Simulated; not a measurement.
Reactions of `[Cl][GeH2][SeH]`.

Computed with an electronic-structure code on PBE0-D4/def2-TZVP structures; ΔE is electronic, products minus reactants. CCSD(T)/CBS adds triple-zeta CCSD(T) − MP2 to the extrapolated MP2 energy (def2 sets, frozen cores). This one scheme is used for every species. DFT in def2-TZVPP. B3LYP here is the variant with VWN-RPA as its local correlation; programs differ in this. def2 core potentials past Kr. For Br, Ge, Se, Sn outer-core shells are correlated without core-valence functions, which leaves a few kJ/mol of doubt a bond. Scalar relativity is left out up to krypton. One conformer a species, not always the lowest.

```tsv
reaction	CCSD(T)/CBS(def2) (kJ/mol)
`[Cl][GeH2][SeH]` + PH₃ → `P[SeH]` + `[Cl][GeH3]`	40
`[Cl][GeH2][SeH]` + `CC(C)C(C)Cl` → `[CH3][GeH]([Cl])[SeH]` + `CCC(C)Cl`	-49
`[Cl][GeH2][SeH]` + `CC#N` → `N#CC[SeH]` + `[Cl][GeH3]`	?
`[Cl][GeH2][SeH]` + `N=[C](Cl)[GeH3]` → `[Cl][GeH2][GeH3]` + `N=C(Cl)[SeH]`	?
`[Cl][GeH2][SeH]` + `FCS` → `FC(S)[SeH]` + `[Cl][GeH3]`	?
`[Cl][GeH2][SeH]` + HCl → `[Cl][GeH2][Cl]` + H₂Se	-15
`[Cl][GeH2][SeH]` + `[SnH4]` → `[GeH3][SeH]` + `[Cl][SnH3]`	-25
`[Cl][GeH2][SeH]` + `O=CC1CO1` → `O=[CH][GeH2][SeH]` + `ClC1CO1`	143
`[Cl][GeH2][SeH]` + `C[S][GeH]([CH3])[Cl]` → `[CH3][GeH]([Cl])[SeH]` + `C[S][GeH2][Cl]`	-15
`[Cl][GeH2][SeH]` + `OC[SiH2]Br` → `OC[SiH2][SeH]` + `[Cl][GeH2][Br]`	14
```

(1) Fill in the missing values. (Estimate.)

Largest T1 diagnostic: 0.014, for `O=CC1CO1`.

Results:

(1) The calculation gave: `[Cl][GeH2][SeH]` + `CC#N` → `N#CC[SeH]` + `[Cl][GeH3]`: +121.4 kJ/mol; `[Cl][GeH2][SeH]` + `N=[C](Cl)[GeH3]` → `[Cl][GeH2][GeH3]` + `N=C(Cl)[SeH]`: +47.8 kJ/mol; `[Cl][GeH2][SeH]` + `FCS` → `FC(S)[SeH]` + `[Cl][GeH3]`: +108.0 kJ/mol.

Wall-clock times of runs on species here (2 to 17 atoms): PBE0-D4/def2-TZVPP single point (28 runs), 0.2 to 7 s each on 2 to 4 threads, plus one NVIDIA H100 GPU for 2 of the runs; PBE0-D4/def2-TZVP vibrational analysis (26 runs), 1.5 s to 4.3 min each on 2 to 4 threads, plus one NVIDIA H100 GPU for one of the runs. They ran on various AMD EPYC, Arm Neoverse and Intel Xeon processors (where recorded). Some hosts and some GPUs were shared, so the times are rough. The program was a development build.
